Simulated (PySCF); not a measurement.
The geometry is a symmetric top (two equal second moments of its nuclear charge) and had no frequency check at the DFT level, so a distortion to lower symmetry isn't ruled out.

Delta-SCF ions had no search for a lower state. Excitations are Tamm–Dancoff values on a coarser integration grid. The basis has no diffuse functions, so Rydberg states are missing or too high.

Cartesian coordinates (Å):
```xyz
22

C     -4.3280     1.3429    -0.0048
C     -3.8239     2.4633    -0.0049
C     -2.9155     3.4701    -0.0047
C     -1.8856     4.1401    -0.0041
C     -0.5770     4.4956    -0.0029
C      0.6516     4.5021    -0.0016
C      1.9446     4.0933     0.0001
C      2.9816     3.4345     0.0015
C      3.8483     2.3916     0.0027
C      4.3649     1.2769     0.0036
C      4.5305    -0.0690     0.0044
C      4.3628    -1.2861     0.0049
C      3.7746    -2.5079     0.0050
C      2.9755    -3.4412     0.0048
C      1.8200    -4.1510     0.0041
C      0.6431    -4.5036     0.0030
C     -0.7127    -4.4758     0.0014
C     -1.8933    -4.1358    -0.0001
C     -3.0188    -3.3794    -0.0015
C     -3.8282    -2.4551    -0.0027
C     -4.3664    -1.2104    -0.0037
C     -4.5478     0.0047    -0.0044
```
Charge 0, multiplicity 1.

Problem. Predict the HOMO–LUMO gap, vertical ionisation energy (Delta-SCF), dipole moment, vertical electron affinity (Delta-SCF), S1 excitation (TDA), LUMO, HOMO and total energy from PBE0-D3(BJ)/def2-SVP // CAM-B3LYP-D3(BJ)/def2-SVP (PySCF 2.14.0).

Solution. 
```
Item                                          Result
--------------------------------------  ------------
HOMO–LUMO gap                                3.47 eV
vertical ionisation energy (Delta-SCF)       8.05 eV
dipole moment                                 0.00 D
vertical electron affinity (Delta-SCF)       2.29 eV
S1 excitation (TDA)                          2.32 eV
LUMO                                        -3.44 eV
HOMO                                        -6.90 eV
total energy                            -836.0681 Ha
```
